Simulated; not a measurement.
Isomer energy: PBE against PBE0 for 16 period-3 main-group species (kcal/mol; each level at its own relaxed geometries; where no basis is named, def2-TZVP; DFT functionals carry a dispersion term only where D3 is named).

```
species                                                                                                             quantity   PBE  PBE0  PBE − PBE0
-----------------------------------------------  ---------------------------------------------------------------------------  ----  ----  ----------
Al2H2O2, singlet                                                        [O][Al][AlH][OH] (Cs) above [O]1[AlH][O][AlH]1 (D2h)  69.4  76.5        -7.1
Cl3H3Si3, singlet                                      [SiH3][Si](Cl)=[Si](Cl)Cl (C1) above Cl[Si@@H]1[SiH2][Si]1(Cl)Cl (C1)   8.5  12.1        -3.6
ClH3Si3, singlet                                         bonds 1 Cl–Si, 3 H–Si, 2 Si–Si (C1) above Cl[SiH]1[SiH]=[SiH]1 (Cs)  10.0  13.3        -3.3
H4O2Si3, singlet                                        O1[SiH]=[SiH]O[SiH2]1 (C2) above bonds 4 H–Si, 4 O–Si, 1 Si–Si (C2v)  23.2  26.3        -3.1
H6O3Si3, singlet                                 bonds 2 H–O, 4 H–Si, 4 O–Si, 1 Si–Si (C1) above O[SiH2][SiH]1O[SiH2]O1 (C1)  39.5  42.5        -3.0
F2H4Si3, singlet                                                F[Si](F)=[SiH][SiH3] (C1) above F[Si]1(F)[SiH2][SiH2]1 (C2v)   5.9   8.7        -2.7
FH5OSi2, singlet                                                               O[SiH2][SiH2]F (C1) above F[SiH2]O[SiH3] (C1)  29.2  31.8        -2.6
H6OSi3, singlet                                                   O/[SiH]=[SiH]/[SiH3] (C1) above [SiH3][Si@H]1O[SiH2]1 (C1)  16.9  19.1        -2.2
C2H8AlN (SMILES C[N](C)[AlH2]), singlet                    bonds 3 Al–H, 1 Al–N, 5 C–H, 2 C–N (Cs) above C[N](C)[AlH2] (C2v)  18.7  20.0        -1.4
C2H7NSi, singlet                                                                      C[C][SiH2]N (C1) above C=C[SiH2]N (C1)  73.4  74.6        -1.2
C2H10Si2 (SMILES C[SiH2]C[SiH3]), singlet                                      CC[SiH2][SiH3] (C1) above C[SiH2]C[SiH3] (C1)   9.8  10.9        -1.1
F2H2OSi2, singlet                                                       F[Si@H]1O[Si@@H]1F (C2) above F[Si]1(F)O[SiH2]1 (Cs)  -0.3   0.3        -0.6
F3H3Si3, singlet                                          F[Si@H]1[Si@@H](F)[Si@H]1F (Cs) above F[Si@H]1[SiH2][Si]1(F)F (C1)   7.2   7.8        -0.6
[C3H11OSi]+ (SMILES C[Si](C)(C)[OH2+]), singlet                            C[SiH2][O+](C)C (Cs) above C[Si](C)(C)[OH2+] (Cs)  41.5  42.0        -0.4
C2H6Si, singlet                                                                            CC[SiH] (C1) above C=C[SiH3] (Cs)  21.4  21.5        -0.1
C2H6Cl2Si2, singlet                                       Cl[SiH2][C@@H]1[SiH2][C@@H]1Cl (C1) above C=[SiH]C[SiH](Cl)Cl (C1)  37.4  36.7        +0.7
```

Over these rows PBE lies above PBE0 in 1 and below it in 15. Mean signed difference -2.03 kcal/mol (median -1.80), mean absolute 2.11 kcal/mol. Range: -7.1 (Al2H2O2, singlet) to +0.7 (C2H6Cl2Si2, singlet); nearest: C2H6Si, singlet.

Energies are electronic, between relaxed structures, without zero-point terms. PBE0 is itself an approximate functional, so these are differences between two approximations. How the rows were picked: each rests on the lowest structure that PBE0 found for a species, and only if it has the bonds drawn (isomer and cluster sets apart). 366 such values of this class stand on points that pass the checks (modes over 15 cm⁻¹, clear bonding, no singlet with degenerate open orbitals and, where defined, T1 under 0.022 for singlets or 0.03 for open shells and <S²> within 0.1 of the pure value); species with a large T1 in CCSD(T) are not taken. For 275 of them PBE reaches like points (same bonds, angles within 12°, torsions within 30°, angle sums at three-coordinate atoms within 8°) that pass too; the other 91 are left out, so the spread may be understated. These 16, one a species, are a random draw from those not tabulated elsewhere. Differences are taken before rounding.

C2H7NSi, singlet: The multiplicity was held at 1; other spin states were not compared, and one may lie lower.
